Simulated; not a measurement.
One change: `OC(O)[O][GeH3]` becomes `N#COC(O)O`.

PBE0-D4/def2-TZVP geometries, multiplicity 1. Each molecule was computed in one conformer, which needn't be the lowest.

Scalar relativity is left out up to krypton.

```json
{"property": "size of the dipole moment (B3LYP/def2-TZVPP) / D", "`OC(O)[O][GeH3]`": "1.36"}
{"property": "HOMO energy (PBE/def2-TZVPP) / eV", "`OC(O)[O][GeH3]`": "-6.71"}
{"property": "LUMO energy (PBE0/def2-TZVPP) / eV", "`OC(O)[O][GeH3]`": "0.41"}
{"property": "HOMO energy (PBE0/def2-TZVPP) / eV", "`OC(O)[O][GeH3]`": "-8.26"}
{"property": "LUMO energy (ωB97M-V/def2-TZVPP) / eV", "`OC(O)[O][GeH3]`": "2.13"}
{"property": "HOMO energy (B3LYP/def2-TZVPP) / eV", "`OC(O)[O][GeH3]`": "-8.05"}
```

Problem. Give the same properties after the change, and the shifts. (Best estimate.)

Solution. Computed: 
```
                                        property  `N#COC(O)O`  shift
size of the dipole moment (B3LYP/def2-TZVPP) / D         3.15   1.79
               HOMO energy (PBE/def2-TZVPP) / eV        -7.27  -0.56
              LUMO energy (PBE0/def2-TZVPP) / eV         0.42   0.01
              HOMO energy (PBE0/def2-TZVPP) / eV        -8.76  -0.50
           LUMO energy (ωB97M-V/def2-TZVPP) / eV         1.99  -0.14
             HOMO energy (B3LYP/def2-TZVPP) / eV        -8.51  -0.46
```

Dipoles are sizes alone; their direction can turn.

B3LYP here is the variant with VWN-RPA as its local correlation; programs differ in this.

Positive LUMOs are unbound, so they and the gaps depend on the basis.

Wall times of runs on species here (9 to 11 atoms): PBE0-D4/def2-TZVPP single point (2 runs), 1.6 to 4.2 s each; B97M-V/def2-TZVPP single point, 3.6 s; wB97M-V/def2-TZVPP single point (2 runs), 4.9 to 14 s each; PBE0-D4/def2-TZVP relaxation (2 runs), 19 to 51 s each; PBE0-D4/def2-TZVP vibrational analysis, 86 s. They ran on 4 threads of Arm Neoverse V1 (where recorded). Some hosts were shared, and the program was a development build.
